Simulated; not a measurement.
Ionisation ladder of bromine, from Br22+ to Br24+. Each ion is in the ground configuration listed by NIST, and IE = E(next ion) - E(this ion). Method: scalar-relativistic Kohn-Sham, PBE, spin-polarised, spherical densities, finite nucleus; open shells are filled with parallel spins first; Fermi nuclear charge, rms radius 4.1629 fm; computed with a radial shooting solver on a logarithmic mesh with Libxc functionals.

\begin{tabular}{lrrrrrrrrr}
species & configuration & E (hartree) & IE, Delta-SCF (eV) & -e(HOMO) (eV) & HOMO & <r> HOMO (bohr) & IE, NIST (eV) & kind & error (eV) \\ \hline
Br22+ & [Ne] 3s2 3p1 & -2305.30172 & 964.20 & 940.88 & 3p up & 0.455 & 963 & semi-emp. & +1.2 \\
Br23+ & [Ne] 3s2 & -2269.86818 & 1070.6 & 1048.9 & 3s & 0.462 & 1071 & semi-emp. & 0.0 \\
Br24+ & [Ne] 3s1 & -2230.52601 & 1122.7 & 1100.8 & 3s up & 0.458 & 1119.2 & semi-emp. & +3.6 \\
\end{tabular}

Reference values: NIST Atomic Spectra Database (exp. = measured, semi-emp. = semi-empirical, theory = theoretical value adopted there). Errors are taken from the NIST values before rounding. The ionisation energy per charge of the ion left behind rises most, in proportion, at Br23+ ([Ne] 3s2), from 41.922 to 44.606 eV. Against the entries that are not theoretical the mean signed error is +0.1 % and the largest +0.3 %. Open shells are spherical and high-spin; term and fine-structure splittings are not resolved.

Cost: 4 timed runs behind this took 0.06 to 2.7 s of wall time each, on one thread (processor not recorded).
